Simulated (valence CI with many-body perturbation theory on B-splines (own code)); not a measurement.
# Cn⁹⁹⁺: magnetic and hyperfine properties of the levels

Computed by relativistic CI+MBPT: three valence electrons over a frozen Dirac-Fock core [Ne], radial functions for each j: 11 s, 11 p, 9 d, 7 f, 5 g, 2 h, 1 i, with the one-electron correlation potential Σ1, the two-electron term Σ2, the three-electron term Σ3, Breit, model QED; selected CI, second order for the rest (own B-spline code, finite nucleus).

No measured spectrum was set against this ion. As an estimate, large intervals hold to a few tenths of a per cent, small ones and those within an open d or f shell to about a per cent. The start configuration was taken from a lighter ion of the sequence.

A/g_I is the dipole constant over the nuclear g factor μ/I (μ in nuclear magnetons, uniformly magnetised nucleus), B/Q the quadrupole constant per barn. Both hold the static response of the core; the bare values leave it out. Large factors of s and p1/2 electrons are usually good to 5 to 10 %; those of open d and f shells near neutrality can be off by tens of per cent, and small factors of p3/2, d and f electrons come from cancelling terms and can be off by a factor of two or in sign, in half-filled shells by more. B is blank for J = 1/2, where it vanishes, and for nearly pure S terms. Energies count from the lowest level.

Levels are named by their leading jj configuration (3d3/2^4 stands for four electrons in 3d with j = 3/2), which in mixed levels can hold well under half, so a name can repeat and another be missing. Letters in brackets count levels of one name in rising energy.

| Level | E (eV) | g | A/g_I (MHz) | A/g_I bare | B/Q (MHz/b) | B/Q bare |
| --- | --- | --- | --- | --- | --- | --- |
| (3s^2 3p1/2) J=1/2 | 0.0 | 0.612 | 3.00e+07 | 2.95e+07 |  |  |
| (3s 3p1/2^2) J=1/2 | 327.6 | 1.976 | 6.82e+07 | 6.70e+07 |  |  |
| (3s^2 3p3/2) J=3/2 | 3027.9 | 1.299 | 983000 | 971000 | 2250000 | 2230000 |
| (3s 3p1/2 3p3/2) J=3/2 [a] | 3296.8 | 1.562 | 1.12e+07 | 1.10e+07 | 1870000 | 1850000 |
| (3s 3p1/2 3p3/2) J=5/2 | 3328.9 | 1.295 | 2.02e+07 | 1.99e+07 | 2110000 | 2090000 |
| (3s 3p1/2 3p3/2) J=3/2 [b] | 3353.3 | 0.962 | 3910000 | 3870000 | 715000 | 712000 |
| (3s 3p1/2 3p3/2) J=1/2 | 3380.7 | 1.299 | -3.11e+07 | -3.06e+07 |  |  |
| (3s^2 3d3/2) J=3/2 | 3438.7 | 0.832 | 144000 | 175000 | 661000 | 663000 |
| (3s 3p1/2 3d3/2) J=3/2 [a] | 3649.2 | 0.580 | -4300000 | -4190000 | 518000 | 523000 |
| (3s 3p1/2 3d3/2) J=5/2 | 3684.8 | 0.977 | 1.99e+07 | 1.96e+07 | 345000 | 353000 |
| (3p1/2^2 3p3/2) J=3/2 | 3688.0 | 1.160 | 5660000 | 5580000 | 1500000 | 1490000 |
| (3s 3p1/2 3d3/2) J=1/2 | 3738.2 | 0.413 | -3.19e+07 | -3.13e+07 |  |  |
| (3s 3p1/2 3d3/2) J=3/2 [b] | 3764.0 | 1.235 | 1.34e+07 | 1.32e+07 | 762000 | 758000 |
| (3s^2 3d5/2) J=5/2 | 3959.6 | 1.169 | 248000 | 257000 | 410000 | 410000 |
| (3p1/2^2 3d3/2) J=3/2 | 4043.8 | 0.763 | 534000 | 546000 | 415000 | 423000 |
| (3s 3p1/2 3d5/2) J=5/2 [a] | 4234.4 | 1.333 | 5630000 | 5550000 | 384000 | 384000 |
| (3s 3p1/2 3d5/2) J=7/2 | 4262.0 | 1.203 | 1.42e+07 | 1.40e+07 | 271000 | 272000 |
| (3s 3p1/2 3d5/2) J=5/2 [b] | 4280.8 | 1.012 | 349000 | 372000 | 347000 | 347000 |
| (3s 3p1/2 3d5/2) J=3/2 | 4284.8 | 1.112 | -1.92e+07 | -1.89e+07 | 215000 | 215000 |
| (3p1/2^2 3d5/2) J=5/2 | 4623.3 | 1.169 | 166000 | 192000 | 352000 | 352000 |
| (3s 3p3/2^2) J=5/2 | 6344.2 | 1.425 | 1.45e+07 | 1.42e+07 | 152000 | 151000 |
| (3s 3p3/2^2) J=1/2 | 6409.4 | 1.937 | 6.84e+07 | 6.72e+07 |  |  |
| (3s 3p3/2^2) J=3/2 | 6421.0 | 1.169 | -1.25e+07 | -1.23e+07 | -126000 | -125000 |
| (3s 3p3/2 3d3/2) J=5/2 [a] | 6678.8 | 1.185 | 1.08e+07 | 1.07e+07 | 124000 | 123000 |
| (3p1/2 3p3/2^2) J=3/2 | 6697.7 | 1.405 | 3310000 | 3260000 | -166000 | -166000 |
| (3s 3p3/2 3d3/2) J=1/2 [a] | 6717.1 | 2.065 | 4.46e+07 | 4.38e+07 |  |  |
| (3s 3p3/2 3d3/2) J=3/2 [a] | 6720.7 | 1.214 | -1540000 | -1500000 | 150000 | 144000 |
| (3s 3p3/2 3d3/2) J=7/2 | 6729.0 | 1.172 | 1.04e+07 | 1.02e+07 | 2650000 | 2630000 |
| (3p1/2 3p3/2^2) J=1/2 | 6730.1 | 0.648 | 1.03e+07 | 1.02e+07 |  |  |
| (3s 3p3/2 3d3/2) J=5/2 [b] | 6737.5 | 1.099 | 1490000 | 1490000 | 1400000 | 1390000 |
| (3s 3p3/2 3d3/2) J=3/2 [b] | 6784.8 | 1.007 | 3780000 | 3740000 | -1080000 | -1070000 |
| (3s 3p3/2 3d3/2) J=5/2 [c] | 6801.7 | 0.997 | -251000 | -226000 | 842000 | 843000 |
| (3s 3p3/2 3d3/2) J=1/2 [b] | 6818.3 | 0.607 | 2.15e+07 | 2.12e+07 |  |  |
| (3p1/2 3p3/2 3d3/2) J=5/2 [a] | 7017.4 | 0.938 | 7140000 | 7040000 | -158000 | -153000 |
| (3p1/2 3p3/2 3d3/2) J=3/2 [a] | 7034.0 | 0.848 | 4190000 | 4140000 | -1240000 | -1230000 |
| (3p1/2 3p3/2 3d3/2) J=1/2 [a] | 7040.5 | 0.157 | 1.50e+07 | 1.48e+07 |  |  |
| (3p1/2 3p3/2 3d3/2) J=7/2 | 7048.0 | 0.978 | 4900000 | 4840000 | 2610000 | 2600000 |
| (3s 3d3/2^2) J=3/2 | 7082.0 | 0.822 | -8140000 | -7980000 | 123000 | 120000 |
| (3p1/2 3p3/2 3d3/2) J=5/2 [b] | 7087.3 | 1.071 | 1210000 | 1210000 | 1630000 | 1620000 |
| (3p1/2 3p3/2 3d3/2) J=1/2 [b] | 7094.9 | 1.710 | 2.22e+07 | 2.18e+07 |  |  |

The calculation behind this needed 1.9 min of wall time on one thread of Arm Neoverse V1. The host was shared with other jobs, which can slow a run.
